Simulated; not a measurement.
Question: Species: Cf62+. Configuration: [Kr] (the NIST ground configuration). Calculated with a radial shooting solver on a logarithmic mesh with Libxc functionals: scalar-relativistic Kohn-Sham, SCAN, spin-polarised, spherical densities, finite nucleus; meta-GGA in the generalised Kohn-Sham scheme; Fermi nuclear charge, rms radius 5.84 fm (estimated from 0.836 A^(1/3) + 0.57 fm). Some entries of the table are withheld. Estimate them.

orbital,occ.,eigenvalue (hartree),r(max) (bohr),<r^2> (bohr^2)
1s,2,-5121.582,0.007209,0.0002179
2s,2,-1093.568,(1),0.003218
2p,6,-912.8428,0.03803,0.002981
3s,2,(2),(3),0.02009
3p,6,(4),0.1272,0.02187
3d,10,-290.0768,0.1041,(5)
4s,2,-180.6839,0.2613,0.07880
4p,6,-162.1229,0.2765,0.08803

Answer: 
(1) 2s r(max) (bohr): 0.04365
(2) 3s eigenvalue (hartree): -378.2799
(3) 3s r(max) (bohr): 0.1233
(4) 3p eigenvalue (hartree): -328.0749
(5) 3d <r^2> (bohr^2): 0.01810

Timing: the calculation behind this took 0.17 s (wall time) on one thread (processor not recorded).
